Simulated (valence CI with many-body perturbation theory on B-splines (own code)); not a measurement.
Results of a calculation; reference values are marked as such.
## Lr³⁸⁺: what the settings do

Method: relativistic CI+MBPT: five valence electrons over a frozen Dirac-Fock core [Kr] 4d10 4f14, radial functions for each j: 6 s, 6 p, 5 d, 3 f, 1 g, with the one-electron correlation potential Σ1, the two-electron term Σ2, the three-electron term Σ3, Breit, model QED; selected CI, second order for the rest, scaled by the run's own slope (own B-spline code, finite nucleus).

The last digits are not significant, and no measured levels were compared; by estimate large intervals hold to a few tenths of a per cent, small ones and those within an open d or f shell to about a per cent. The list stops below the first excitations out of the core.

The reference run has the lowest level (5s^2 5p1/2^2 5p3/2) J=3/2 and an ionisation energy of 1397.94 eV. Its largest variational space holds 10000 state functions.

Levels are named by their leading jj configuration (3d3/2^4 stands for four electrons in 3d with j = 3/2), which in mixed levels can hold well under half, so a name can repeat and another be missing.

| Level | Reference (cm⁻¹) | Shift (cm⁻¹) |
| --- | --- | --- |
| (5s^2 5p1/2^2 5d3/2) J=3/2 | 1126970 | +372 |
| (5s^2 5p1/2 5p3/2^2) J=3/2 | 1173480 | +1028 |
| (5s^2 5p1/2 5p3/2^2) J=5/2 | 1205430 | +1026 |
| (5s^2 5p1/2 5p3/2^2) J=1/2 | 1247860 | +1029 |
| (5s^2 5p1/2^2 5d5/2) J=5/2 | 1381650 | +535 |
| (5s 5p1/2^2 5p3/2^2) J=5/2 | 1912100 | +1037 |
| (5s 5p1/2^2 5p3/2^2) J=1/2 | 2003440 | +1048 |
| (5s 5p1/2^2 5p3/2^2) J=3/2 | 2011010 | +1054 |

The ionisation energy moves by +0.21 eV.

(1) Which of these changes was made?
A. size limit of the variational space 10000 → 300; second order for the rest on → off
B. size limit of the variational space 10000 → 3000
C. orbitals per symmetry with explicit Σ2 and valence Breit (the others get mean screening factors) 5 → 3
D. box radius (bohr) 3.8289 → 5.34; screening of Σ1 on → off

Answers

(1) D. box radius (bohr) 3.8289 → 5.34; screening of Σ1 on → off.

Cost: 5 timed runs behind this took 69 to 85 s of wall time each (median 73 s), on one thread of Arm Neoverse V1. The hosts were shared with other jobs.
